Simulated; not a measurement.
Trial structure: CH2F, start shape: T-shaped, trans H/H.

```xyz
4

C     -0.3376     0.0000     0.0000
H     -0.3376     0.0000     1.0863
H     -0.3376     0.0000    -1.0863
F      1.0127     0.0000     0.0000
```
Charge 0, spin multiplicity 2.

### Question
Where does a relaxation with frozen-core MP2/def2-TZVP, unrestricted as run take it?

### Answer
After 8 energy evaluations the energy has fallen by 38.2 kcal/mol and the intended bonds are there, in a shape that is trigonal planar. The end point (C2v): first-order saddle, 507i cm⁻¹. The lowest imaginary mode moves mainly H2, H3. The symmetry of the start probably held the run here.
Pushed off the saddle, the structure relaxes by a further 0.49 kcal/mol and now the bonds are those of the previous point, in a shape that is pyramidal, angles summing to 352° (now against before: another conformation or arrangement). The end point (Cs): minimum.

Final distances C1–H2 1.079 Å, C1–H3 1.079 Å, C1–F4 1.339 Å; angles at C1 114, 114, 124°.

At the end point <S²> of the reference = 0.76. Bonds are judged by distance (1.2 times the sum of covalent radii, 1.32 for bridging hydrogen, 1.5 where pieces are held stiffly; atoms across a flat four-ring of two O, N, S or halogen bridges, and doubly bridged s-block atoms, are not joined).
